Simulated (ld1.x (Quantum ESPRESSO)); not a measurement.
Cutoff test, erbium, TM

ld1.x (Quantum ESPRESSO) 7.5 input, shortened:

```
&input
   title='Er', zed=68., rel=1, dft='PBE', iswitch=3,
   config='[Xe] 4f11 5d1 6s1.75 6p0.25'
 /
 &inputp
   pseudotype=2, tm=.true., lloc=1,
   nlcc=.false.
 /
3
5S  1  0   2.00   0.00  1.80  1.80  0.0
5D  3  2   1.00   0.00  2.45  2.45  0.0
5P  2  1   6.00   0.00  1.35  1.35  0.0
 &test
   configts(1)='5s2 5p6 5d1 6s1.75 6p0.25'
 /
```

Occupied shells without a wave of their own: 6p, 6s. They enter only through the test configuration that unscreens the potential.

The pseudo-atom Hamiltonian at the reference potential is diagonalised in spherical Bessel functions j_l(qr) that vanish at 20 bohr, with q² up to the cutoff. All-electron valence levels (Ry): 5s -4.1439, 6s -0.3401, 5d -0.1738, 5p -2.2136, 6p -0.1104.

**Question.** How do the lowest levels (Ry) of each channel move with the cutoff, and are there ghosts?

**Answer.**

```
cutoff (Ry)     s #1     s #2     s #3     d #1    d #2     p #1     p #2    f #1  Σ f·Δε (mRy)
          8  -3.9688  -0.3398  -0.0135  -0.0991  0.0454  -1.9830  -0.0945  0.0871        1842.4
         12  -4.0116  -0.3410  -0.0136  -0.1497  0.0407  -2.1018  -0.1043  0.0871         989.2
         18  -4.1043  -0.3493  -0.0147  -0.1715  0.0392  -2.1103  -0.1051  0.0871         716.2
         25  -4.1329  -0.3546  -0.0154  -0.1737  0.0391  -2.1522  -0.1071  0.0871         395.5
         35  -4.1359  -0.3564  -0.0157  -0.1738  0.0390  -2.1993  -0.1098  0.0871         102.7
         40  -4.1384  -0.3564  -0.0157  -0.1738  0.0390  -2.2060  -0.1103  0.0871          57.5
         50  -4.1427  -0.3565  -0.0157  -0.1738  0.0390  -2.2104  -0.1107  0.0871          22.1
         60  -4.1436  -0.3566  -0.0157  -0.1738  0.0390  -2.2106  -0.1107  0.0871          19.3
         80  -4.1437  -0.3566  -0.0157  -0.1738  0.0390  -2.2127  -0.1108  0.0871           6.3
        100  -4.1439  -0.3566  -0.0157  -0.1738  0.0390  -2.2136  -0.1108  0.0871           0.7
        120  -4.1439  -0.3566  -0.0157  -0.1738  0.0390  -2.2136  -0.1108  0.0871           0.6
        400  -4.1439  -0.3566  -0.0157  -0.1738  0.0390  -2.2137  -0.1108  0.0871           0.0
```

Result: no extra level below or beside the all-electron valence levels (s, d, p, f tested); 10 mRy is reached at 80 Ry and 1 mRy at 100 Ry.

Its largest configuration-test error is -641 meV.

The calculation behind this took 3 s on one thread (processor not recorded).
